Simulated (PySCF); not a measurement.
Method: ωB97X-D3(BJ)/def2-TZVP // PBE0-D3(BJ)/def2-TZVP run with PySCF 2.14.0. Isolated molecules, 0 K electronic values unless said otherwise. One relaxed conformer stands for a flexible species; it need not be the lowest. Excitations are Tamm–Dancoff values on a coarser integration grid. The basis has no diffuse functions, so Rydberg states are missing or too high.

Reference species (SMILES): `[SiH2]1[Si@H]([SiH3])C1` (neutral, multiplicity 1).

```yaml
HOMO: -8.88 eV
S1 excitation (TDA): 5.54 eV
S1–T1 gap (TDA): 1.11 eV
```

After one change: the HOMO goes up by 0.12 eV; the S1 excitation (TDA) falls by 0.36 eV; the S1–T1 gap (TDA) rises by 1.49 eV.

### Question
Which change was made? The new species is one of these.
A. `[SiH2]=C([SiH3])[SiH3]`
B. `[SiH3]/C=[SiH]\[SiH3]`
C. `C/[SiH]=[SiH]/[SiH3]`
D. `C=[SiH][SiH2][SiH3]` (C–Si–Si–Si torsion 111°)

### Answer
D, `C=[SiH][SiH2][SiH3]` (C–Si–Si–Si torsion 111°)
